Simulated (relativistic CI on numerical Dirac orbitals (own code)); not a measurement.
## Inner-shell lines of Ds93+

Method of calculation: Dirac-Coulomb-Breit CI, KLI orbitals optimised for each configuration, a model potential for QED, unscaled Slater integrals (own radial code, finite nucleus).

Configuration list (outside the closed core 1s2 2p6): 2s2 3s2 3p5, 2s 3s2 3p6, 2s 3s2 3p5 4p, 2s2 3s 3p6, 2s 3s 3p6 4p. Levels of other configurations are missing.

The table holds the strongest lines. The upper levels have an inner-shell vacancy. Auger decay, open to those above the ionisation limit, is not computed, and radiative decays to configurations outside the model are missing too. Absolute energies can be off by a few tenths of a per cent, so close lines can change order. LS names give the leading component, which can be well under half, for lower levels too. Brackets number the levels in order of energy.

| E (eV) | Upper | Lower | A (s⁻¹) | gA (s⁻¹) |
| --- | --- | --- | --- | --- |
| 28387.4 | 2s 3s2 3p6 2S_1/2 [4] | 2s2 3s2 3p5 2P°_1/2 [2] | 4.56e+15 | 9.11e+15 |
| 31046.3 | 2s 3s2 3p6 2S_1/2 [4] | 2s2 3s2 3p5 2P°_3/2 [1] | 2.39e+15 | 4.78e+15 |
| 36831.8 | 2s 3s 3p6 4p 4P°_3/2 [19] | 2s2 3s 3p6 2S_1/2 [3] | 1.03e+15 | 4.10e+15 |
| 36836.5 | 2s 3s2 3p5 4p 4P_3/2 [5] | 2s2 3s2 3p5 2P°_3/2 [1] | 5.11e+14 | 2.05e+15 |
| 36837.1 | 2s 3s2 3p5 4p 2D_5/2 [6] | 2s2 3s2 3p5 2P°_3/2 [1] | 1.07e+15 | 6.42e+15 |
| 36848.9 | 2s 3s2 3p5 4p 2P_1/2 [7] | 2s2 3s2 3p5 2P°_3/2 [1] | 1.09e+15 | 2.18e+15 |
| 36851.8 | 2s 3s2 3p5 4p 2D_3/2 [8] | 2s2 3s2 3p5 2P°_3/2 [1] | 5.59e+14 | 2.24e+15 |
| 36879.8 | 2s 3s2 3p5 4p 2D_3/2 [16] | 2s2 3s2 3p5 2P°_1/2 [2] | 1.08e+15 | 4.30e+15 |
| 36909.1 | 2s 3s 3p6 4p 2P°_1/2 [21] | 2s2 3s 3p6 2S_1/2 [3] | 8.29e+14 | 1.66e+15 |
| 36918.7 | 2s 3s2 3p5 4p 4P_1/2 [18] | 2s2 3s2 3p5 2P°_1/2 [2] | 9.06e+14 | 1.81e+15 |
| 37888.6 | 2s 3s2 3p5 4p 2P_3/2 [10] | 2s2 3s2 3p5 2P°_3/2 [1] | 3.53e+14 | 1.41e+15 |
| 37890.1 | 2s 3s 3p6 4p 2P°_3/2 [27] | 2s2 3s 3p6 2S_1/2 [3] | 5.02e+14 | 2.01e+15 |
| 37894.6 | 2s 3s 3p6 4p 2P°_1/2 [28] | 2s2 3s 3p6 2S_1/2 [3] | 7.65e+14 | 1.53e+15 |
| 37895.5 | 2s 3s2 3p5 4p 4P_5/2 [11] | 2s2 3s2 3p5 2P°_3/2 [1] | 4.97e+14 | 2.98e+15 |
| 37895.8 | 2s 3s2 3p5 4p 2P_1/2 [12] | 2s2 3s2 3p5 2P°_3/2 [1] | 5.61e+14 | 1.12e+15 |
| 37902.4 | 2s 3s2 3p5 4p 2D_5/2 [13] | 2s2 3s2 3p5 2P°_3/2 [1] | 2.83e+14 | 1.70e+15 |
| 37909.6 | 2s 3s2 3p5 4p 2P_3/2 [14] | 2s2 3s2 3p5 2P°_3/2 [1] | 4.37e+14 | 1.75e+15 |
| 37939.6 | 2s 3s2 3p5 4p 2P_1/2 [24] | 2s2 3s2 3p5 2P°_1/2 [2] | 7.88e+14 | 1.58e+15 |
| 37945.0 | 2s 3s2 3p5 4p 2D_3/2 [25] | 2s2 3s2 3p5 2P°_1/2 [2] | 6.19e+14 | 2.48e+15 |
| 37964.2 | 2s 3s 3p6 4p 2P°_3/2 [29] | 2s2 3s 3p6 2S_1/2 [3] | 2.80e+14 | 1.12e+15 |

Timing: the run behind this needed 0.4 s on one thread (processor not recorded).
